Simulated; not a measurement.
Input:

Input:
```yaml
crystal:
  periodic: [false, false, false]
  atoms:
    - {symbol: B, position_ang: [-0.43661856, -0.76965890, -1.10615477]}
    - {symbol: H, position_ang: [0.34896007, -1.70157442, -1.19043560]}
    - {symbol: P, position_ang: [0.13753784, 0.31066680, 0.28713562]}
    - {symbol: H, position_ang: [-0.92010685, 1.04893702, 0.86718458]}
    - {symbol: H, position_ang: [0.69117203, -0.15907006, 1.54699049]}
basis:
  gaussian:
    orbitals: def2-TZVP
hamiltonian:
  xc: b3lyp
  dispersion: d3bj
total_charge: -1
phonons: {temperatures: {t_min: 298.15, t_max: 298.15, t_step: 100}}
```

Q: Which total energy does the run end on?

A: -367.97875 Eh (B3LYP-D3(BJ)/def2-TZVP). The basis has 86 functions.
